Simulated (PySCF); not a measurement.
# How the electrostatic solvation energy scales with the dielectric constant

System: C2H5BO2 (SMILES BOC(C)=O), singlet, geometry from GFN2-xTB. Level: HF/6-31G (PySCF). Sums are taken with unrounded values, so a last digit can differ.

IEF-PCM at a fixed geometry gives E(solvent) - E(gas) = -6.35 kcal/mol in water (ε = 78.3553). Other solvents: dimethylsulfoxide (ε = 46.826), methanol (ε = 32.613), n-hexane (ε = 1.8819).

**Question.** Estimate the other solvents by scaling with f(ε) = (ε - 1)/(2ε + 1) (Onsager, for a dipole).

**Answer.** f = 0.4905 for water; each estimate is -6.35 × f(ε)/0.4905.
| solvent | f(ε) | estimate (kcal/mol) | IEF-PCM run (kcal/mol) |
|---|---|---|---|
| dimethylsulfoxide | 0.4842 | -6.27 | -6.26 |
| methanol | 0.4774 | -6.18 | -6.17 |
| n-hexane | 0.1851 | -2.40 | -2.30 |
The scaling leaves out higher multipoles, the cavity's shape and the solute's polarisation. Cavity and dispersion terms are in neither column.
